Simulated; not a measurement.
Values are calculated unless marked as measured or tabulated.
Correlation energies from several functionals, in hartree. Species: Hg [Hg]; Eu2+ [Xe] 4f7; Mc [Rn] 5f14 6d10 7s2 7p3; Zn [Ar] 3d10 4s2; P [Ne] 3s2 3p3. Level of theory: non-relativistic Kohn-Sham, PBE, spin-polarised, spherical densities, point nucleus (a radial shooting solver on a logarithmic mesh with Libxc functionals). Every spin shell is full or empty, so the densities are truly spherical. Functionals are evaluated on that one density, not self-consistently.

functional	Hg	Eu2+	Mc	Zn	P
PW92	-8.3220	-6.1122	-12.518	-2.6529	-1.1127
VWN5	-8.3557	-6.1385	-12.566	-2.6653	-1.1184
PZ	-8.3288	-6.1051	-12.535	-2.6488	-1.1079
Wigner	-4.3261	-3.2200	-6.1785	-1.5846	-0.68831
Chachiyo	-8.2303	-6.0302	-12.395	-2.6119	-1.0902
PBEsol	-5.4878	-3.9293	-8.4608	-1.6077	-0.61603
LYP	-4.3443	-3.2035	-6.3906	-1.4303	-0.56727
P86	-5.5101	-3.9385	-8.5161	-1.5954	-0.59554
PW91	-5.2576	-3.7618	-8.1368	-1.5212	-0.57626
OP (B88)	-4.2556	-3.1279	-6.3060	-1.3753	-0.54324
TPSS	-4.9011	-3.4913	-7.6107	-1.4054	-0.53001
r2SCAN	-4.9599	-3.5356	-7.6711	-1.4339	-0.52818
B95	-6.0735	-4.3116	-9.5406	-1.6757	-0.60086
Tao-Mo	-4.7931	-3.3953	-7.4853	-1.3362	-0.47855

Cost: 5 timed runs behind this took 0.12 to 0.32 s of wall time each (median 0.23 s), on one thread (processor not recorded).
